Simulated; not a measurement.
Results of a calculation; reference values are marked as such.
Task: U IV, configuration [Rn] 5f3. Code: a radial shooting solver on a logarithmic mesh with Libxc functionals. Model: Dirac Kohn-Sham, RPBE, spin-unpolarised, spherical densities, point nucleus; open shells are shared between the two j in proportion to 2j + 1. Some entries of the table are withheld. Estimate them.

| orbital | occ. | eigenvalue (eV) | r(max) (bohr) |
|---|---|---|---|
| 1s1/2 | 2 | -115861.5 | 0.008109 |
| 2s1/2 | 2 | -21655.53 | (1) |
| 2p1/2 | 2 | -20874.90 | 0.03464 |
| 2p3/2 | 4 | -17045.29 | 0.04358 |
| 3s1/2 | 2 | -5482.901 | 0.1369 |
| 3p1/2 | 2 | -5129.752 | 0.1268 |
| 3p3/2 | 4 | -4247.292 | 0.1446 |
| 3d3/2 | 4 | -3691.316 | 0.1112 |
| 3d5/2 | 6 | -3512.400 | 0.1159 |
| 4s1/2 | 2 | -1413.796 | 0.3049 |
| 4p1/2 | 2 | -1254.975 | 0.3009 |
| 4p3/2 | 4 | -1024.948 | 0.3354 |
| 4d3/2 | 4 | -772.9583 | 0.3232 |
| 4d5/2 | 6 | -730.6795 | 0.3331 |
| 4f5/2 | 6 | -399.6150 | 0.2835 |
| 4f7/2 | 8 | -388.6022 | 0.2878 |
| 5s1/2 | 2 | -331.2811 | 0.6342 |
| 5p1/2 | 2 | -269.7968 | 0.6530 |
| 5p3/2 | 4 | -215.4961 | 0.7247 |
| 5d3/2 | 4 | -125.7920 | (2) |
| 5d5/2 | 6 | -117.7450 | (3) |
| 6s1/2 | 2 | -70.0920 | 1.352 |
| 6p1/2 | 2 | -52.2419 | 1.475 |
| 6p3/2 | 4 | -43.0918 | 1.662 |
| 5f5/2 | 1.28571 | -25.9653 | 1.050 |
| 5f7/2 | 1.71429 | -25.0905 | 1.071 |

Result: 
(1) 2s1/2 r(max) (bohr): 0.04851
(2) 5d3/2 r(max) (bohr): 0.7840
(3) 5d5/2 r(max) (bohr): 0.8075

Run time: the calculation behind this needed 0.29 s of wall time on one thread (processor not recorded).
